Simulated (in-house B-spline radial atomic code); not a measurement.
**Response and correlation of Fl III (Fl2+)**

Closed shell [Rn] 5f14 6d10 7s2. Computed with a B-spline radial code for spherical atoms: Dirac-Hartree-Fock, relativistic RPA (time-dependent Dirac-Hartree-Fock) for the response and second-order many-body perturbation theory for correlation, no-pair Dirac-Coulomb Hamiltonian, finite nucleus.

The configuration is carried over from the isoelectronic series.

| multipole (bohr³, bohr⁵, bohr⁷) | uncoupled | coupled RPA |
| --- | --- | --- |
| dipole | 16.717 | 13.498 |
| quadrupole | 30.996 | 37.731 |
| octupole | 289.58 | ? |

(1) What is the coupled octupole polarisability?

(2) Which subshells carry the dipole polarisability?

(3) What does the dipole shielding factor come to?

Dipole polarisability at imaginary frequency:

```
u (Eh)  α(iu) (bohr³)
     0           13.5
  0.26          11.69
 0.779          7.132
  1.56          3.889
   2.6           2.16
   5.2         0.8517
  10.4         0.3039
    26        0.06453
```

(4) What dispersion coefficients follow for two such ions (the dispersion part alone)?

Lowest J = 1 odd-parity excitations:

```csv
energy (eV),oscillator strength,leading channel,weight
7.4606,0.102,7s1/2 → p1/2,0.95
14.629,0.0196,6d3/2 → p1/2,0.839
15.439,0.845,7s1/2 → p3/2,0.692
17.642,1.56,6d5/2 → p3/2,0.785
21.285,0.12,6d3/2 → p3/2,0.962
23.398,0.0124,7s1/2 → p1/2,0.984
24.99,0.0407,7s1/2 → p3/2,0.983
27.868,0.00241,7s1/2 → p1/2,0.564
```

For an outer ns² shell RPA puts the lowest triplet far too low, and second order misses the ns²-np² near-degeneracy.

Second-order correlation energy by the highest angular momentum of the excited pair (hartree): s -0.06596, p -0.4567, d -0.9981, f -2.126, g -2.984, h -1.021, i -0.4705, k -0.2357.

(5) What is the second-order correlation energy at the partial-wave limit?

Results:

(1) 388.82 atomic units, +34 % against the uncoupled value.

(2) 7s1/2 59.9 %, 6d5/2 25.1 %, 6d3/2 15.5 %.

(3) The dipole shielding factor is 0.962, against the exact N/Z = 112/114 = 0.982 of the non-relativistic theorem.

(4) C6 = (3/π)∫α(iu)²du = 120.4 hartree·bohr⁶ and C8 = 1966 hartree·bohr⁸.

(5) The listed waves sum to -8.3584 hartree; extrapolating the increments as (l + 1/2)⁻⁴ gives -8.8401 hartree, -2.15 eV per electron.

The calculation behind this needed 40 s (wall time) on one thread (processor not recorded).
